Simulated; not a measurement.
Input (HSE06/def2-TZVPD):

Input:
```yaml
crystal:
  periodic: [false, false, false]
  atoms:
    - {symbol: V, position_ang: [0.04273859, -0.00790214, -0.00722984]}
    - {symbol: F, position_ang: [1.73391132, -0.32059119, -0.29331565]}
    - {symbol: F, position_ang: [-0.80470041, -0.40849445, 1.47945591]}
    - {symbol: F, position_ang: [-1.03843175, 0.74927999, -1.16766401]}
basis:
  gaussian:
    orbitals: def2-TZVPD
hamiltonian:
  xc: {name: HSE06}
magnetization: {spin_polarized: true, initial_magnetization: 2}
output: {forces: true}
```

Output:

```
Functional definition: HSE06
integrals: 0.11 GiB planned
1098 factors; their error is unknown
integrals: 0.14 GiB planned
61 factors; integrals over basis functions are off by at most 8.3e-5 eV
mean field: 1.08 GiB planned
mean field evaluation 1: about -33827.6354 eV, gradient 4.0e1 eV
mean field evaluation 2: about -33784.5529 eV, gradient 1.4e2 eV
mean field evaluation 4: about -33832.1390 eV, gradient 5.7e0 eV
mean field evaluation 8: about -33832.2563 eV, gradient 1.4e-1 eV
mean field evaluation 16: about -33832.4048 eV, gradient 2.7e-4 eV
mean field evaluation 32: about -33832.2003 eV, gradient 4.4e0 eV
mean field -33832.40476703 eV, -1243.3179427607 hartree, gradient 2.0e-6 eV, S^2 2.009033; 4 other end points of the search recorded, 0 dependent functions left out
the calculation of the forces begins
reference -33832.40482926 eV, -1243.3179450478 hartree; 26, 24 occupied and 142, 144 virtual orbitals, 1098 factors
Total energy: -33832.40482926 eV, -1243.3179450478 hartree
Atom 0 at     0.042739    -0.007902    -0.007230 Å, force    -0.034532     0.006385     0.005842 eV/Å
Atom 1 at     1.733911    -0.320591    -0.293316 Å, force    -0.229043     0.042349     0.038746 eV/Å
Atom 2 at    -0.804700    -0.408494     1.479456 Å, force     0.116708     0.050330    -0.193080 eV/Å
Atom 3 at    -1.038432     0.749280    -1.167664 Å, force     0.146867    -0.099064     0.148493 eV/Å
Dipole moment:     0.143505    -0.026533    -0.024276 e Å
```

The spin state was set by rule; other spins were not relaxed.
